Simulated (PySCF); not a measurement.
A geometry optimisation, step by step.

Species: Cu(CNMe)(OMe), C3H6CuNO (singlet state).
Bonds: Cu1–C2, Cu1–O8, C2–N3, N3–C4, O8–C9. Hydrogens: H5, H6, H7 on C4; H10, H11, H12 on C9.

Method: PBE0-D3(BJ)/def2-SVP geometry optimisation, gas phase in PySCF 2.14.0; density fitting, grid level 1; the optimiser is geomeTRIC in internal coordinates, started from a GFN2-xTB structure with every atom displaced at random (about 0.03 Å). 6 of its 10 geometries are shown. The frame can shift and turn from step to step; on so coarse a grid that alone can change the energy by a few meV, and forces under 0.02 eV/Å are noise.

Step 0: E = -51359.8160 eV, largest atomic force 5.930 eV/Å
```
atom  x, y, z in Å  |  force x, y, z in eV/Å
Cu1     0.191   -0.362   -0.780   -0.224   0.401  -0.188
C2      0.079   -0.418    0.938    0.168  -0.363  -1.129
N3      0.015   -0.506    2.083    0.884   0.157   2.580
C4      0.141   -0.581    3.484   -5.799  -1.095  -0.577
H5      0.005   -1.658    3.760    0.489   0.639   0.131
H6     -0.861   -0.067    3.864    2.077  -0.838  -0.210
H7      0.961   -0.122    3.915    2.277   1.117   0.724
O8      0.182   -0.101   -2.470    0.273  -1.116   0.405
C9     -0.102    0.766   -3.434    0.666  -0.580  -1.814
H10    -1.100    1.208   -3.392   -0.557   0.505   0.117
H11    -0.067    0.198   -4.421   -0.074   0.762   0.218
H12     0.670    1.560   -3.495   -0.179   0.410  -0.257
```

Step 2: E = -51360.3719 eV, largest atomic force 0.417 eV/Å
```
atom  x, y, z in Å  |  force x, y, z in eV/Å
Cu1     0.163   -0.320   -0.786   -0.106   0.277  -0.086
C2      0.090   -0.458    0.993   -0.052  -0.203   0.360
N3      0.016   -0.541    2.159    0.128   0.079  -0.206
C4      0.049   -0.607    3.562    0.063  -0.022  -0.035
H5      0.027   -1.656    3.891    0.052  -0.021  -0.004
H6     -0.822   -0.096    3.989   -0.094   0.099   0.024
H7      0.968   -0.125    3.933   -0.062  -0.054   0.022
O8      0.193   -0.122   -2.532    0.099  -0.210  -0.147
C9     -0.079    0.754   -3.538   -0.059   0.088   0.046
H10    -1.084    1.237   -3.470    0.030  -0.011   0.019
H11    -0.058    0.256   -4.533    0.001  -0.021  -0.025
H12     0.652    1.595   -3.616    0.000   0.000   0.032
```

Step 4: E = -51360.3954 eV, largest atomic force 0.183 eV/Å
```
atom  x, y, z in Å  |  force x, y, z in eV/Å
Cu1     0.147   -0.286   -0.804    0.006   0.026   0.100
C2      0.113   -0.469    0.993   -0.068   0.045  -0.163
N3      0.060   -0.540    2.158    0.078  -0.002   0.037
C4      0.040   -0.603    3.560    0.102   0.017   0.043
H5      0.014   -1.651    3.892   -0.082   0.009  -0.006
H6     -0.840   -0.068    3.947   -0.027  -0.050   0.025
H7      0.947   -0.135    3.973   -0.024   0.018  -0.037
O8      0.205   -0.171   -2.566    0.038  -0.152   0.003
C9     -0.078    0.745   -3.535   -0.016   0.095   0.066
H10    -1.081    1.225   -3.439   -0.001  -0.020  -0.013
H11    -0.063    0.278   -4.545   -0.007   0.026  -0.039
H12     0.650    1.590   -3.582    0.000  -0.011  -0.016
```

Step 5: E = -51360.4014 eV, largest atomic force 0.218 eV/Å
```
atom  x, y, z in Å  |  force x, y, z in eV/Å
Cu1     0.146   -0.285   -0.817    0.046  -0.071   0.134
C2      0.121   -0.464    0.983   -0.052   0.105  -0.183
N3      0.083   -0.527    2.148    0.023  -0.022   0.067
C4      0.038   -0.592    3.550    0.004   0.002   0.022
H5     -0.008   -1.641    3.877   -0.035   0.008  -0.001
H6     -0.848   -0.055    3.922    0.012  -0.038   0.002
H7      0.939   -0.130    3.979    0.015   0.018  -0.008
O8      0.219   -0.218   -2.585    0.000  -0.063  -0.021
C9     -0.076    0.734   -3.518   -0.001   0.057   0.002
H10    -1.080    1.205   -3.400   -0.009  -0.005  -0.003
H11    -0.067    0.307   -4.546    0.001   0.012  -0.004
H12     0.649    1.583   -3.541   -0.002  -0.002  -0.006
```

Step 7: E = -51360.4054 eV, largest atomic force 0.041 eV/Å
```
atom  x, y, z in Å  |  force x, y, z in eV/Å
Cu1     0.157   -0.316   -0.830    0.019  -0.023   0.000
C2      0.116   -0.448    0.966    0.001   0.025   0.033
N3      0.085   -0.505    2.132   -0.017  -0.008  -0.004
C4      0.038   -0.577    3.535   -0.036  -0.009  -0.018
H5     -0.027   -1.628    3.854    0.025  -0.003   0.002
H6     -0.847   -0.041    3.910    0.009   0.016  -0.006
H7      0.941   -0.124    3.967    0.011  -0.004   0.013
O8      0.230   -0.267   -2.602   -0.016   0.000  -0.029
C9     -0.074    0.724   -3.496    0.003   0.006  -0.013
H10    -1.083    1.179   -3.357   -0.002   0.003   0.002
H11    -0.063    0.342   -4.542    0.006  -0.007   0.013
H12     0.643    1.579   -3.486   -0.003   0.004   0.007
```

Step 9: E = -51360.4059 eV, largest atomic force 0.028 eV/Å
```
atom  x, y, z in Å  |  force x, y, z in eV/Å
Cu1     0.160   -0.336   -0.836    0.002   0.011  -0.020
C2      0.112   -0.450    0.962    0.013  -0.010   0.022
N3      0.080   -0.503    2.128   -0.013  -0.001  -0.006
C4      0.037   -0.570    3.530    0.011   0.005   0.003
H5     -0.030   -1.619    3.854   -0.002   0.000   0.000
H6     -0.840   -0.024    3.907    0.000   0.000   0.001
H7      0.947   -0.122    3.958   -0.004   0.000  -0.002
O8      0.228   -0.283   -2.610   -0.015  -0.004   0.002
C9     -0.075    0.721   -3.490    0.009   0.001   0.006
H10    -1.089    1.167   -3.353   -0.001  -0.003  -0.003
H11    -0.052    0.356   -4.540    0.002   0.001  -0.003
H12     0.636    1.581   -3.458   -0.002   0.001   0.001
```

Problem. Summarise the path.

Solution. The energy falls by 13.60 kcal/mol from step 0 to step 9; nine tenths of that is first reached at step 2. It falls at every step. The largest force goes from 5.930 to 0.028 eV/Å. Among the bonds C4–H6 changes most, from 1.189 to 1.100 Å; the atoms move by 0.111 Å rms after alignment.

Problem. Follow the three bonds and two angles with the largest change from start to end.

Solution. 
| step | E above end (kcal/mol) | largest force (eV/Å) | C4–H6 (Å) | Cu1–C2 (Å) | Cu1–O8 (Å) | Cu1–O8–C9 (°) | C2–N3–C4 (°) |
| --- | --- | --- | --- | --- | --- | --- | --- |
| 0 | 13.60 | 5.930 | 1.189 | 1.723 | 1.710 | 145.0 | 171.6 |
| 1 | 1.60 | 0.664 | 1.101 | 1.770 | 1.748 | 144.6 | 173.6 |
| 2 | 0.79 | 0.417 | 1.096 | 1.786 | 1.758 | 143.5 | 174.9 |
| 3 | 0.44 | 0.235 | 1.100 | 1.800 | 1.764 | 141.2 | 176.4 |
| 4 | 0.24 | 0.183 | 1.099 | 1.807 | 1.767 | 138.3 | 178.0 |
| 5 | 0.10 | 0.218 | 1.101 | 1.809 | 1.770 | 134.4 | 179.6 |
| 6 | 0.05 | 0.119 | 1.100 | 1.806 | 1.772 | 132.7 | 179.6 |
| 7 | 0.01 | 0.041 | 1.100 | 1.802 | 1.774 | 131.5 | 179.6 |
| 8 | 0.00 | 0.045 | 1.100 | 1.801 | 1.775 | 131.2 | 179.6 |
| 9 | 0.00 | 0.028 | 1.100 | 1.802 | 1.776 | 131.0 | 179.8 |

What follows is the cost of the whole optimisation. Time: 2.8 min; peak memory 0.55 GiB. Hardware: an AMD EPYC with one thread, no GPU, shared host with 64 logical CPUs at a one-minute load of 54.
